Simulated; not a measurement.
`FC(F)=[CH][GeH3]` → `F/C=[CH]\[GeH2][F]`  (isomerisation)

Gas-phase electronic energies from the program, PBE0-D4/def2-TZVP geometries. CCSD(T)/CBS adds triple-zeta CCSD(T) − MP2 to the extrapolated MP2 energy (def2 sets, frozen cores). Functionals use def2-TZVPP. For Ge outer-core shells are correlated without core-valence functions, which leaves a few kJ/mol of doubt a bond. Scalar relativity is left out up to krypton. Each species was taken in one conformer, which may not be the lowest.

| species | r2SCAN-D4 energy (Eh) |
| --- | --- |
| `FC(F)=[CH][GeH3]` | -2355.25553 |
| `F/C=[CH]\[GeH2][F]` | -2355.29649 |

Q: Work out ΔE.

A: ΔE = (-2355.29649) − (-2355.25553) = -0.04096 Eh = -107.5 kJ/mol. CCSD(T)/CBS gives -120.9 kJ/mol.

Largest T1 diagnostic among the species: 0.012.

Wall times of runs on species here: CCSD(T)/def2-TZVPP single point (2 runs), 3 to 5 min each. They ran on 4 threads of Arm Neoverse N1 or Arm Neoverse V1. Shared hosts; development build.
